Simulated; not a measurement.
Zr V, configuration [Kr].

All-electron calculation, non-relativistic Kohn-Sham, exchange-only LDA, spin-polarised, spherical densities, point nucleus; relativity is left out, which matters for an element this heavy. Program: a radial shooting solver on a logarithmic mesh with Libxc functionals.

Energy parts (eV):
part                   energy
total              -96066.601
kinetic             96066.601
electron-nucleus  -227535.001
Hartree             38216.828
exchange            -2815.030

Orbitals (lengths in bohr, moments of r in powers of bohr; r(max) is where P^2 peaks):
| orbital | occ. | eigenvalue (eV) | r(max) | <r^2> |
|---|---|---|---|---|
| 1s | 2 | -17436.03 | 0.02525 | 0.001952 |
| 2s | 2 | -2414.778 | 0.1415 | 0.03302 |
| 2p | 6 | -2218.045 | 0.1114 | 0.02521 |
| 3s | 2 | -427.9911 | 0.4194 | 0.2542 |
| 3p | 6 | -354.0876 | 0.4071 | 0.2547 |
| 3d | 10 | -218.9136 | 0.3463 | 0.2462 |
| 4s | 2 | -91.4781 | 1.092 | 1.668 |
| 4p | 6 | -70.9395 | 1.170 | 2.002 |

The highest occupied level is 4p at -70.940 eV. Virial ratio -V/T = 2.00000. Summed over all electrons, <r^2> = 20.07 bohr^2, which gives a Langevin (diamagnetic) susceptibility term of -15.9 x 10^-6 cm^3/mol. The density falls to 0.001 e/bohr^3 at r = 2.91 bohr.

Run time: the calculation behind this took 0.24 s (wall time) on one thread (processor not recorded).
